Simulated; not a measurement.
Reactions of `FC([SiH3])[SiH2]Cl`.

Isolated molecules relaxed with PBE0-D4/def2-TZVP; ΔE leaves out vibrations. CCSD(T)/CBS adds triple-zeta CCSD(T) − MP2 to the extrapolated MP2 energy (def2 sets, frozen cores). For Br, Ge outer-core shells are correlated without core-valence functions, which leaves a few kJ/mol of doubt a bond. Scalar relativity is left out up to krypton. One conformer a species, not always the lowest. Close contacts that the SMILES don't draw, and that count in the energies: Br···B 2.32 Å in `BCBr`.

Order these by ΔE at CCSD(T)/CBS, lowest first. (An estimate is asked.)
A. `FC([SiH3])[SiH2]Cl` + `S[Si](Cl)(Cl)Cl` → `Cl[SiH2]S[Si](Cl)(Cl)Cl` + `FC[SiH3]`
B. `FC([SiH3])[SiH2]Cl` + `N[SiH2]CCl` → `N[SiH2]C[SiH2]Cl` + `FC([SiH3])Cl`
C. `FC([SiH3])[SiH2]Cl` + `BCBr` → `BC[SiH2]Cl` + `FC([SiH3])Br`
D. `FC([SiH3])[SiH2]Cl` + `BN[SiH2][SiH3]` → `BN([SiH2][SiH3])[SiH2]Cl` + `FC[SiH3]`
E. `FC([SiH3])[SiH2]Cl` + `CC(C)=CF` → `F[SiH2]C(F)[SiH3]` + `CC(C)=CCl`
F. `FC([SiH3])[SiH2]Cl` + `CCO[SiH2]N` → `CCO[SiH2]Cl` + `N[SiH2]C(F)[SiH3]`
G. `FC([SiH3])[SiH2]Cl` + `[SiH3][GeH2][SiH3]` → `FC([SiH3])[SiH2][SiH3]` + `[SiH3][GeH2][Cl]`

A (-76.1 kJ/mol), D (-67.7 kJ/mol), E (-59.3 kJ/mol), B (-38.5 kJ/mol), C (-21.9 kJ/mol), F (-0.8 kJ/mol), G (+48.9 kJ/mol).

Largest T1 diagnostic: 0.013, for `BN[SiH2][SiH3]`.

Wall times of runs on species here (6 to 15 atoms): PBE0-D4/def2-TZVP relaxation (21 runs), 7.5 to 99 s each on 2 to 4 threads, plus one NVIDIA H100 GPU for 3 of the runs; PBE0-D4/def2-TZVP vibrational analysis (10 runs), 34 s to 5.1 min each on 2 to 4 threads. They ran on various AMD EPYC, Arm Neoverse and Intel Xeon processors (where recorded). Some hosts and some GPUs were shared, so the times are rough. The program was a development build.
